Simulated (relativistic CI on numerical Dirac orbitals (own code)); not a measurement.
Charge states of protactinium

Computed by Dirac-Coulomb-Breit CI, separate exchange-only KLI orbitals for each configuration, QED by a radiative potential, valence Slater integrals scaled by 0.9 (own radial code, finite nucleus).

Each species is treated in one configuration, given outside its closed core. Radial values are for the open shell of highest l, unscaled and averaged over j; ζ includes the Breit term. Labels give the leading LS character, summed over repeated terms.

```
  Ion  Configuration  Its lowest level  LS weight (%)    g_J  g√(J(J+1))   ζ (cm⁻¹)       Next level    E (cm⁻¹)
Pa48+            4d⁷             ⁴F9/2             55  1.213        6.03     170500  J = 3/2 (mixed)       50153
Pa49+            4d⁶     J = 4 (mixed)             42  1.224        5.47     172900    J = 2 (mixed)       31869
Pa50+            4d⁵   J = 5/2 (mixed)             27  1.246        3.68     175200  J = 5/2 (mixed)      379840
Pa51+            4d⁴               ³P0             61               0.00     177600              ⁵D1      404040
Pa52+            4d³   J = 3/2 (mixed)             42  0.747        1.45     180100            ⁴F5/2      412030
Pa53+            4d²               ³F2             71  0.773        1.89     182500              ³P0       91858
Pa54+             4d             ²D3/2            100  0.791        1.53     184900            ²D5/2      463390
Pa55+     3d¹⁰4s²4p⁶               ¹S0            100               0.00                                        
Pa56+     3d¹⁰4s²4p⁵            ²P°3/2            100  1.325        2.57  1.541e+06           ²P°1/2   2.313e+06
Pa57+     3d¹⁰4s²4p⁴               ³P2             68  1.332        3.26  1.557e+06              ¹S0       93414
Pa58+     3d¹⁰4s²4p³   J = 3/2 (mixed)             49  1.339        2.59  1.573e+06           ⁴S°3/2  2.2903e+06
Pa59+     3d¹⁰4s²4p²               ³P0             68               0.00  1.589e+06              ³P1  2.3246e+06
Pa60+      3d¹⁰4s²4p            ²P°1/2            100  0.653        0.57  1.605e+06           ²P°3/2   2.409e+06
Pa61+        3d¹⁰4s²               ¹S0            100               0.00                                        
Pa62+         3d¹⁰4s             ²S1/2            100  1.989        1.72                                        
Pa63+           3d¹⁰               ¹S0            100               0.00                                        
Pa64+            3d⁹             ²D5/2            100  1.182        3.50     579600            ²D3/2   1.452e+06
Pa65+            3d⁸               ³F4             84  1.191        5.33     588200    J = 2 (mixed)       93894
Pa66+            3d⁷             ⁴F9/2             53  1.196        5.95     597000  J = 3/2 (mixed)      137330
Pa67+            3d⁶     J = 4 (mixed)             43  1.202        5.38     605900    J = 2 (mixed)       88920
Pa68+            3d⁵   J = 5/2 (mixed)             28  1.215        3.59     614900  J = 5/2 (mixed)  1.4002e+06
Pa69+            3d⁴                 ?              ?      ?           ?          ?                ?           ?
Pa70+            3d³   J = 3/2 (mixed)             43  0.749        1.45     633200            ⁴F5/2  1.4903e+06
Pa71+            3d²               ³F2             70  0.766        1.88     642500              ³P0      243070
```

Question: Fill in the row of Pa69+.

Answer: Its lowest level ³P0; LS weight (%) 62; g√(J(J+1)) 0.00; ζ (cm⁻¹) 624000; Next level ⁵D1; E (cm⁻¹) 1.4658e+06.

Run times: 24 timed runs behind this took 0.04 to 0.07 s of wall time each (median 0.05 s), on one thread (processor not recorded).
